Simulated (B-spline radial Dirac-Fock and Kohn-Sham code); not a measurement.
**Sg⁷¹⁺: scattering cross sections and density moments**

System: seaborgium as Sg⁷¹⁺ in the configuration [Ar] 3d10 4s2 4p5 (predicted ground configuration).

Input file task.json (cfg lists n, l and occupation; rrms is the nuclear radius in fm):

```json
{"items": [{
  "Z": 106,
  "q": 71,
  "cfg": [[1, 0, 2], [2, 0, 2], [2, 1, 6], [3, 0, 2], [3, 1, 6], [3, 2, 10], [4, 0, 2], [4, 1, 5]],
  "A": 269,
  "rrms": 5.9666,
  "do": ["scatter"],
  "s": [0.0, 0.05, 0.1, 0.15, 0.2, 0.25, 0.3, 0.35, 0.4, 0.45, 0.5, 0.6, 0.7, 0.8, 0.9, 1.0, 1.1, 1.2, 1.4, 1.6, 1.8, 2.0, 2.5, 3.0, 3.5, 4.0, 5.0, 6.0],
  "pz": [0, 0.1, 0.14, 0.19, 0.26, 0.35, 0.48, 0.65, 0.9, 1.2, 1.7, 2.3, 3.1, 4.3, 5.9, 8.0, 11.0, 15.0, 21.0, 28.0, 38.0],
  "hv_scatter": [1000, 2000, 5000, 17479.3, 20000, 50000, 200000, 1000000]
}]}
```

Run with: `python xray_run.py task.json out`

Level of theory: Dirac-Fock orbitals of the configuration average with a finite nucleus; a radial B-spline solver.

- Sum of ⟨r⟩: 4.156 bohr
- Sum of ⟨r²⟩: 0.7704 bohr²
- Sum of ⟨1/r⟩: 861.78 per bohr
- Langevin diamagnetic susceptibility: -0.610 × 10⁻⁶ cm³/mol
- Lamb shielding (α²/3)Σ⟨1/r⟩: 15300 ppm

Coherent scattering is the Thomson cross section weighted by f₀², without anomalous dispersion; incoherent scattering is Klein-Nishina weighted by S. The Lamb formula is the non-relativistic shielding expression. Electron correlation is left out. A dash stands where the photon energy is too low for the impulse approximation behind that column.

```
hν (keV)  coherent (b)  incoherent (b)  incoherent per electron (b)
       1         814.1               –                            –
       2         811.5               –                            –
       5         794.0               –                            –
 17.4793         617.4               –                            –
      20         575.3               –                            –
      50         251.1           7.399                        0.211
     200         32.32           11.01                        0.315
    1000         1.814           7.101                        0.203
```

Incoherent scattering overtakes coherent scattering between 200 and 1000 keV.

Values without a named source are computed, but for edge energies of neutral atoms, which are taken from tables.
